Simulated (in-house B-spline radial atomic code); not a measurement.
**Ionising the neptunium ion Np⁸⁴⁺ with different functionals**

Computed with a B-spline radial code for spherical atoms: scalar-relativistic (spin-free X2C) Hamiltonian, Fermi nucleus of rms radius 5.74355 fm, spin-polarised at highest spin, spherical fractional occupations for the functionals. The ionisation energy is the difference of two self-consistent energies, [He] 2s2 2p5 → [He] 2s2 2p4, without Breit or QED terms; ε is the level of the shell that loses the electron (its least bound occupied spin orbital). There is no spin-orbit coupling in this Hamiltonian.

Hybrids are left out here: with spherical fractional occupations of an open shell their exact exchange keeps a self-interaction that integer-occupation calculations don't have.

```csv
method,rung,ΔSCF (eV),-ε(2p) (eV)
OLYP,GGA,?,?
BLYP,GGA,27522.0,27302.1
PW91,GGA,27522.5,27302.6
PBEsol,GGA,27514.7,27295.1
SCAN,meta-GGA,?,?
TPSS,meta-GGA,27523.4,27304.6
```

Question: What does OLYP give?

Answer: ΔSCF 27525.4 eV, and -ε(2p) = 27308.4 eV.

Question: What does SCAN give?

Answer: ΔSCF 27530.6 eV, and -ε(2p) = 27318.2 eV.

Question: Among the functionals, which spreads more, the ΔSCF values or the orbital energies?

Answer: The orbital energies: ΔSCF values span about 15.9 eV and the orbital energies 23.1 eV.

Question: How do they compare with the NIST value?

Answer: NIST lists 26300 eV ± 200 (tabulated theory, ground level to ground level). Errors run from +1214.7 to +1230.6 eV. The correlated functionals all miss on the same side by more than they spread, so the cause is common to them (spin-orbit coupling, Breit-QED terms, multiplet and fine-structure energies, or a listed next ion that isn't the cheapest removal here) and closeness doesn't rank the functionals.

Cost: 6 timed runs behind this needed 0.11 to 0.2 s of wall time each (median 0.11 s), on one thread (processor not recorded).
